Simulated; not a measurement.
Values are calculated unless marked as measured or tabulated.
Polarisability of neutral mendelevium, [Rn] 5f13 7s2, at imaginary frequency. Level of theory: non-relativistic Kohn-Sham, PBE, spin-polarised, spherical densities, point nucleus; open shells are filled with parallel spins first (spin-orbit coupling, left out, can overturn this in heavy ions); relativity is left out, which matters for an element this heavy (a radial shooting solver on a logarithmic mesh with Libxc functionals). Response by self-consistent Sternheimer equations with the Hartree and adiabatic LDA kernel.

w (hartree),alpha1(iw) (bohr^3)
0.00266,224.6
0.0143,220.1
0.0360,198.0
0.0697,150.0
0.118,94.65
0.186,54.16
0.280,30.94
0.413,18.60
0.605,11.81
0.892,7.660
1.35,4.814
2.12,2.787
3.59,1.403
6.94,0.5418
17.5,0.1223

Static values: alpha1 = 224.8 bohr^3 (33.31 angstrom^3; uncoupled 437.1). C6 = 3927, triple-dipole C9 = 637900 atomic units. One-pole (London) frequency 4 C6 / (3 alpha1^2) = 0.104 hartree, against 0.123 for minus the highest occupied eigenvalue. Recommended static value: 109 bohr^3 (Schwerdtfeger and Nagle, 2023 table).

The calculation behind this needed 2.3 s of wall time on one thread (processor not recorded).
